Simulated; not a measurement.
Telling isomers of C2H7BO apart by their spectra

These gas-phase data were calculated for one isomer of C2H7BO at PBE0-D3(BJ)/def2-SVP (harmonic, unscaled wavenumbers; equilibrium rotational constants with average atomic masses):

- rotational constants: 8.676, 7.409, 4.204 GHz
- all wavenumbers above 1500 cm⁻¹: 3897, 3170, 3144, 3132, 3129, 3049, 3042
- dipole moment: 1.38 D (PBE0/def2-TZVPD)

Candidates:

(1) `CCBO`, a singlet
(2) `CB(C)O`, a singlet

Problem. Which structure fits?

Solution. Candidate (2). No mode falls between 2350 and 2900 cm⁻¹, where the B–H stretch of (1) would stand.

The same quantities for all candidates:

```
     rotational constants (GHz)               wavenumbers above 1500 cm⁻¹  dipole (D)  E above the lowest, PBE0-D3(BJ)/def2-SVP (kcal/mol)
(1)         15.28, 5.224, 4.087  3917, 3150, 3144, 3067, 3056, 3032, 2551        1.04                                                 13.2
(2)         8.676, 7.409, 4.204  3897, 3170, 3144, 3132, 3129, 3049, 3042        1.38                                                  0.0
```

Harmonic stretches to hydrogen usually lie a few per cent above observed fundamentals. Each candidate is one conformer. Programs: an electronic-structure code.

Time and hardware: 6 timed runs behind this (inputs of 11 atoms) took 4.5 to 65 s of wall time each (median 10 s), on 2 threads of Arm Neoverse V2. Launch command: `dft run input.yaml --threads 2 --pin off --max-ram 4350MiB --events-out events.jsonl --progress --plain --runs-dir runs`. The hosts were shared, and the program was a development build.
